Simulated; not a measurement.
Cost and result up the ladder for cis-MnBr(CO)4(phosphinine) (C₉H₅BrMnO₄P) (21 atoms). Total charge 0; singlet. Geometry: PBE-D4/def2-SVP.

```xyz
21

Br    0.9511    0.8977    2.9653
C     2.0068   -1.7109   -0.3017
C    -0.7751   -0.4133   -1.6373
C    -1.9075    0.1242   -2.2631
C    -2.7016    1.1414   -1.7051
C    -2.4341    1.7234   -0.4528
C    -1.3618    1.3585    0.3700
C     3.0075   -1.1730    2.0656
C     0.4873   -1.8551    1.9115
C     2.5373    0.8209    0.4405
Mn    1.5905   -0.6402    1.0612
O     2.2662   -2.4077   -1.2000
O     3.9103   -1.5135    2.7041
O    -0.2035   -2.6003    2.4610
O     3.1245    1.7455    0.0735
P    -0.2328    0.1271   -0.0828
H    -0.1988   -1.2084   -2.1371
H    -2.1896   -0.2761   -3.2514
H    -3.5717    1.5001   -2.2754
H    -3.1094    2.5177   -0.0918
H    -1.1959    1.8421    1.3456
```

The program on 2 threads of AMD EPYC 7R13 on a shared host and a share (18 GiB) of an NVIDIA H100 80GB HBM3. Times are rough, and most runs start from the orbitals of an earlier one. No level here is sound enough to serve as a yardstick. Binding counts from free atoms at the same level (Br doublet, C triplet, Mn sextet, O triplet, P quartet, H doublet; other spins of the atoms weren't run), without zero-point energy or a counterpoise term.

Single mean-field runs in def2-TZVP are fitted with def2-universal-jkfit. No other spin state of charge 0 was run.

Run but left out: HF/STO-3G (restricted singlet, unstable in another Hartree–Fock run and untested here); MP2/def2-TZVP, CCSD(T)/def2-SVP (restricted singlet, unstable towards broken spin symmetry).

| level | functions | wall time | binding energy per atom (eV) | remarks |
| --- | --- | --- | --- | --- |
| PBE-D4/def2-SVP | 288 | 2.2 s | 5.41 | restricted SCF unstable in HF |
| PBE0-D4/def2-SVP | 288 | 2.7 s | 5.08 | restricted SCF unstable in HF |
| PBE0-D4/def2-TZVP | 563 | 2.8 s | 5.02 | restricted SCF unstable in HF |
| r2SCAN-D4/def2-TZVP | 563 | 3.4 s | 5.08 | restricted SCF unstable in HF |
| PBE-D4/def2-TZVP (with forces) | 563 | 3.7 s | 5.34 | restricted SCF unstable in HF |
| B97M-V/def2-TZVP | 563 | 4.2 s | 5.00 | restricted SCF unstable in HF |
